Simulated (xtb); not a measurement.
xtb input:

```bash
xtb mol.xyz --gfn 2 --ohess tight --chrg 0 --uhf 1
```
mol.xyz:
```
16

C      2.54678596     0.26278502    -0.01523896
N      1.21393765     0.55158386     0.42783824
C      0.28786950    -0.32111899    -0.05684797
O      0.54542084    -1.48936547    -0.46103858
N     -0.96714685     0.11033406     0.05554713
C     -1.39787035     1.38412274     0.59427309
C     -2.09330855    -0.67458570    -0.50142040
H      3.18359819     1.16295327     0.05165108
H      2.61885596    -0.20664304    -0.99854979
H      3.01677865    -0.43051621     0.71605501
H     -2.11729735     1.20079686     1.41402994
H     -1.77255946     2.06656839    -0.14929459
H     -0.46464531     1.84243313     1.07120092
H     -2.66703505    -1.10020871     0.33444213
H     -1.63910083    -1.47358292    -1.05398712
H     -2.72620345    -0.09311246    -1.16822756
```

### Question
What final total energy does it print?

### Answer
-23.01868 Eh (GFN2-xTB).
